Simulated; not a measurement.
System: C2H6Zn, net charge 0, singlet state. SMILES: [CH3][Zn][CH3]
Structure (B3LYP-D3(BJ)/def2-TZVP minimum search):
```xyz
9

Zn     0.0000     0.0000     0.0000
C      1.5066     0.2348    -1.2260
H      2.2084    -0.5982    -1.1459
H      2.0502     1.1558    -1.0045
H      1.1628     0.2873    -2.2613
C     -1.5066    -0.2348     1.2260
H     -2.0630    -1.1447     0.9908
H     -2.1974     0.6087     1.1615
H     -1.1610    -0.3089     2.2594
```

Quantity: vertical ionisation energy (to the doublet state of charge +1; each state is the SCF solution reached for its spin; the molecule has degenerate orbitals, so one determinant may break the symmetry; the UHF <S^2> is 0.87 for the doublet (pure: 0.75)), in eV. Correlated levels leave the core frozen unless marked. UHF or UKS for open shells. No spin-orbit coupling. Frozen are the shells of the preceding noble gas and the d and f shells that filled before the atom's block. No relativistic terms. Basis-set limits of correlation are two-point, X^-3; Hartree-Fock from the larger set. The bracket is a focal-point correction in the basis named.

| level | program | vertical ionisation energy (eV) | minus last row |
|---|---|---|---|
| HF/def2-QZVPPD | unnamed code | 8.26 | -1.22 |
| SVWN5/def2-TZVPD | unnamed code | 9.36 | -0.12 |
| PBE0/def2-TZVPD | unnamed code | 9.18 | -0.30 |
| BHLYP/def2-TZVPD | unnamed code | 9.12 | -0.36 |
| CAM-B3LYP/def2-TZVPD | unnamed code | 9.35 | -0.13 |
| wB97M-V/def2-TZVPD | unnamed code | 9.42 | -0.06 |
| B2PLYP/def2-TZVPD | unnamed code | 9.25 | -0.23 |
| MP2/def2-SVPD | unnamed code | 9.50 | 0.02 |
| MP2/def2-TZVPPD | unnamed code | 9.59 | 0.11 |
| RI-MP2/def2-QZVPPD | unnamed code | 9.65 | 0.17 |
| SCS-MP2/def2-SVPD | unnamed code | 9.45 | -0.03 |
| CCSD/def2-SVPD | unnamed code | 9.27 | -0.21 |
| CCSD/def2-TZVPPD | unnamed code | 9.32 | -0.16 |
| RI-MP2/CBS(def2-TZVPPD,def2-QZVPPD)+[CCSD(T)-MP2]/def2-SVPD | unnamed code | 9.50 | 0.02 |
| RI-MP2/CBS(def2-TZVPPD,def2-QZVPPD)+[CCSD(T)-MP2]/def2-TZVPPD | unnamed code | 9.48 | 0.00 |
